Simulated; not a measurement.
Results of a calculation; reference values are marked as such.
Rg, 111 electrons, occupied as [Rn] 5f14 6d10 7s0.5 7p0.5 (fractional occupations, a model configuration). Level of theory: scalar-relativistic Kohn-Sham, PBE, spin-polarised, spherical densities, finite nucleus; open shells are filled with parallel spins first (spin-orbit coupling, left out, can overturn this in heavy ions); Fermi nuclear charge, rms radius 6.05 fm (estimated from 0.836 A^(1/3) + 0.57 fm) (a radial shooting solver on a logarithmic mesh with Libxc functionals).

Unscreened Slater integrals over Kohn-Sham orbitals (eV). They are taken over the spin-up orbitals.

\begin{tabular}{lr}
integral & value \\ \hline
F0(7p,7p) & 5.2458 \\
F2(7p,7p) & 2.6654 \\
F0(7p,6d) & 6.7492 \\
F2(7p,6d) & 1.9616 \\
G1(7p,6d) & 1.0674 \\
G3(7p,6d) & 0.76261 \\
F0(7p,7s) & 6.4828 \\
G1(7p,7s) & 2.6883 \\
F0(7p,6p) & 6.9529 \\
F2(7p,6p) & 1.1610 \\
G0(7p,6p) & 0.15285 \\
G2(7p,6p) & 0.20910 \\
F0(6d,6d) & 13.400 \\
F2(6d,6d) & 6.9589 \\
F4(6d,6d) & 4.6015 \\
F0(6d,7s) & 10.912 \\
G2(6d,7s) & 3.9404 \\
F0(6d,6p) & 15.786 \\
F2(6d,6p) & 7.4799 \\
G1(6d,6p) & 8.2345 \\
G3(6d,6p) & 5.1641 \\
F0(7s,7s) & 9.6690 \\
F0(7s,6p) & 11.895 \\
G1(7s,6p) & 1.2818 \\
F0(6p,6p) & 20.413 \\
F2(6p,6p) & 11.174 \\
\end{tabular}

Derived for the open shells (J is the average intra-shell exchange parameter used in DFT+U). 7p: J = F2/5 = 0.5331 eV.

The calculation behind this needed 0.41 s of wall time on one thread (processor not recorded).
